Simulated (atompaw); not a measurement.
**silver (Ag): PAW (atompaw) pseudisation with LDA (PW92), scalar-relativistic reference atom.**

* Element: silver
* Generator: atompaw 4.2.0.5
* Type: PAW
* Functional: LDA (PW92)
* Relativity: scalar-relativistic
* Frozen core: [Kr]
* Valence charge: 11
* Reference configuration: 4d10 5s0 5p0 (charge +1)
* Partial waves: 5s (bound, empty): rc 2.65 bohr; 5s channel at 1.25 Ry: rc 2.65 bohr; 5p (bound, empty): rc 3.00 bohr; 5p channel at 0.8 Ry: rc 3.00 bohr; 4d (bound): rc 3.00 bohr; 4d channel at -0.5 Ry: rc 1.75 bohr
* Local potential: vpsmatchnc scheme with l = 3 at 0.5 Ry, radius 2.15 bohr
* Core correction: smooth core density matched at 2.20 bohr
* Augmentation charge: sinc compensation charge, radius 2.75 bohr; PAW radius 3.00 bohr; waves and projectors: custom rrkj gramschmidtortho

All-electron outer shells of the reference configuration (LDA (PW92), scalar-relativistic, ld1.x):

| shell | level (eV) | outermost node (bohr) | outermost maximum (bohr) |
| --- | --- | --- | --- |
| 4p | -66.99 | 0.44 | 0.87 |
| 4d | -15.92 | 0.43 | 1.04 |
| 5s | -11.62 | 1.11 | 2.34 |
| 5p | -6.41 | 1.24 | 3.00 |

(1) Does this generation succeed?

Answers

(1) No. atompaw 4.2.0.5 stopped with "atompaw: The overlap operator has at least one negative eigenvalue!": the overlap operator built from these waves and projectors is not positive definite.

The atompaw run behind this lasted 1.8 s of wall time on one thread (processor not recorded).
